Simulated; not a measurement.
Problem. Name a neutral molecule of C, Si and H with HOMO–LUMO gap (PBE/def2-TZVPP) between 4.45 and 4.75 eV and LUMO energy (ωB97M-V/def2-TZVPP) between 1.25 and 1.55 eV (PBE0-D4/def2-TZVP geometry).

Solution. `[SiH3]CC1[SiH2][SiH2]1` (4.63 eV, 1.40 eV); `[SiH3]C1=CC1` (4.62 eV, 1.52 eV); `C=C1C[SiH2]1` (4.57 eV, 1.51 eV); `CC1[SiH2][SiH2]1` (4.66 eV, 1.49 eV); `C=C1C[SiH]1[SiH3]` (4.48 eV, 1.32 eV); `C=C=C([SiH3])[SiH3]` (4.71 eV, 1.54 eV). Other molecules can fit too; these were computed, each in one conformer that needn't be the lowest.

Wall times of runs on species here: PBE0-D4/def2-TZVP vibrational analysis (4 runs), 2 to 3.4 min each. They ran on 2 to 4 threads of Arm Neoverse V1 or Arm Neoverse V2 (where recorded). Some shared hosts; development build.
